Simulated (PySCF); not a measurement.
PySCF input:

```python
from pyscf import gto, scf, dft

mol = gto.M(
    atom='''
    C    -0.09466681   -0.02898391   -0.78450900
    O    -0.03409954   -0.01084220    0.48128162
    H     0.84079711    0.26064102    0.85680100
    ''',
    basis='def2-tzvpd',
    charge=0,
    spin=1,
    verbose=4,
)

mf = dft.UKS(mol, xc='mn15').density_fit(auxbasis='def2-universal-jkfit')
mf.grids.level = 4
mf.conv_tol = 1e-9
mf.max_cycle = 100
mf.max_memory = 1500
mf.kernel()
if not mf.converged:
    mf = mf.newton()
    mf.kernel(mf.make_rdm1())
for _ in range(2):
    mo, _, stable, _ = mf.stability(return_status=True)
    if stable:
        break
    mf.kernel(mf.make_rdm1(mo, mf.mo_occ))
mf.analyze()
```

### Question
What final total energy does it print?

### Answer
-113.71314 Eh (MN15/def2-TZVPD).

It need not be the lowest isomer of its formula.
